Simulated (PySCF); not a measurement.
HF₂GaO, singlet, at a GFN2-xTB geometry (such geometries of metal compounds can be far from the true shape).

PySCF was given this input:
```python
from pyscf import gto, scf, solvent

mol = gto.M(
    atom='''
Ga    0.016607    0.022287   -0.002115
F    -1.416887   -0.943450   -0.221159
F     0.018977    1.614125   -0.668444
O     1.354942   -0.647724    0.861279
H     1.226835   -1.545170    1.181766
''',
    basis='6-31g',
    charge=0,
    spin=0,
    verbose=4,
)

mf = scf.RHF(mol)
mf = mf.PCM()
mf.with_solvent.method = 'IEF-PCM'
mf.with_solvent.eps = 8.93
mf.with_solvent.lebedev_order = 11
mf.kernel()
mf.analyze()
```

**Question.** What nuclear repulsion energy does HF/6-31G, IEF-PCM(dichloromethane) in PySCF give?

**Answer.** 300.2781 Eh

**Question.** Predict the HOMO energy from HF/6-31G, IEF-PCM(dichloromethane).

**Answer.** -14.18 eV

**Question.** Estimate the HOMO-LUMO gap that HF/6-31G, IEF-PCM(dichloromethane) returns for this input.

**Answer.** 15.86 eV

**Question.** Estimate the total energy that HF/6-31G, IEF-PCM(dichloromethane) returns for this input.

**Answer.** -2197.3211 Eh
